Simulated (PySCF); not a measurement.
# Spectroscopy problems

All values are calculated (PySCF 2.14): σ from GIAO-PBE0/pcSseg-1, PBE0-D3(BJ)/def2-SVP geometry. Equivalent nuclei averaged, no solvent, a single conformation, relativity neglected.

δ = σ(ref) − σ, references computed at the same level: TMS for ¹H (σref 31.27) and ¹³C (σref 184.41). Splittings of carbon signals by F and P are missing where no couplings were computed. Where no couplings were computed, multiplicities follow the n + 1 count of equivalent neighbours, and m marks all less simple cases (inequivalent or close neighbours, rings, F or P nearby). Couplings to H on boron are left out. Carbons bonded to boron are broad in practice. Shifts are as computed. Against solution values, carbons near 30 ppm lie about +2 ppm off and those near 130 ppm about +5 ppm. Of 1309 compounds with measured shifts, 239 miss one by over three times the rms of a fit or turn the order of signals round; such compounds aren't used in these exercises.

Question: C6H10O3Si. ¹H NMR (300 MHz, computed): δ 7.59 (m, 1H), 7.13 (m, 1H), 6.53 (m, 1H), 5.05 (s, 1H), 3.74 (s, 6H). ¹³C{¹H} NMR (computed): δ 157.3 (C), 151.7 (CH), 128.8 (CH), 115.1 (CH), 51.5 (CH3). What is it?

Answer: `CO[SiH](OC)c1ccco1`. The formula gives 3 degrees of unsaturation (1 ring in the answer). 5 carbon signals for 6 carbons: some carbons are equivalent by symmetry or fast rotation. Carbon types of the structure: 1 × C, 3 × CH, 2 × CH3, leaving 1 H on heteroatoms. δC 157.3: substituted aromatic carbon next to the ring oxygen. δC 151.7: aromatic CH next to the ring oxygen. δC 128.8, 115.1: aromatic CH. δH 3.74: hydrogen on a methyl carbon bonded to O; its carbon carries O, which withdraws density.

The shifts were computed for this structure.

Question: C7H12BF. ¹H NMR (300 MHz, computed): δ 7.89 (br, 2H), 5.21 (m, 1H), 2.35 (m, 1H), 2.20 (m, 1H), 2.16 (m, 1H), 1.75 (m, 1H), 1.30 (m, 1H), 1.21 (d, 3H), 0.72 (m, 1H). ¹³C{¹H} NMR (computed): δ 98.1, 62.0, 50.1, 47.9, 47.3, 35.1, 15.0. Give a structure.

Answer: SMILES B[C@@H]1[C@@H](F)[C@H]2C[C@@H]1[C@@H]2C. 7 carbon signals for 7 carbons: no two carbons are equivalent. Carbon types of the structure: 5 × CH, 1 × CH2, 1 × CH3, leaving 2 H on heteroatoms. δC 98.1: sp3 CH bonded to F; deshielded by the electronegative neighbour. δC 62.0: sp3 CH bonded to B. δC 35.1: sp3 CH2 in a ring; aliphatic region, no heteroatom directly attached. δH 5.21: hydrogen on an sp3 CH bonded to F; its carbon carries F, which withdraws density.

The data come from this structure; uniqueness wasn't tested.

Cost: of two timed runs behind this (PBE0/pcSseg-1 NMR shielding; inputs of 20 to 21 atoms), the shorter took 74 s of wall time and the longer 91 s, on one thread of Arm Neoverse N1. The hosts were shared with other jobs.
